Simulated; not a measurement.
Calculated with an electronic-structure code (gas phase, PBE0-D4/def2-TZVP geometries, no zero-point term in ΔE). CCSD(T)/CBS is the MP2 limit (def2-TZVPP, def2-QZVPP) plus CCSD(T) − MP2 in def2-TZVPP, frozen cores. Functionals use def2-TZVPP. Each species was taken in one conformer, which may not be the lowest.

Reaction (formal exchange of groups at a C–C bond): `CCCCCCCCCC#N` + `CCCC` → `CCCCCCCC#N` + `CCCCCC`

| species | PBE-D4 energy (Eh) |
| --- | --- |
| `CCCCCCCCCC#N` | -446.81641 |
| `CCCC` | -158.28198 |
| `CCCCCCCC#N` | -368.27674 |
| `CCCCCC` | -236.82644 |

Work out ΔE.

ΔE = (-368.27674) + (-236.82644) − (-446.81641) − (-158.28198) = -0.00479 Eh = -12.6 kJ/mol. CCSD(T)/CBS gives -13.7 kJ/mol.

Largest T1 diagnostic among the species: 0.010.

The D4 term adds +9.5 kJ/mol with B3LYP and +6.2 kJ/mol with PBE0; it sums over pairs of atoms, weighted by their polarisabilities, and B3LYP, whose exchange is more repulsive, gets the larger term. In def2-TZVPP, CCSD(T) changes the Hartree–Fock value by +14.3 kJ/mol (the triples alone add +2.1 kJ/mol) and MP2 changes it by +15.3 kJ/mol.

B3LYP here is the variant with VWN-RPA as its local correlation; programs differ in this.

Wall times of runs on species here (14 to 30 atoms): PBE0-D4/def2-TZVPP single point (4 runs), 3 to 19 s each on 2 to 5 threads, plus one NVIDIA H100 GPU for 3 of the runs; PBE0-D4/def2-TZVP vibrational analysis, 3.1 min on 2 threads. The processor was AMD EPYC 7R13 (where recorded). Some hosts and some GPUs were shared with other jobs. The program was a development build.
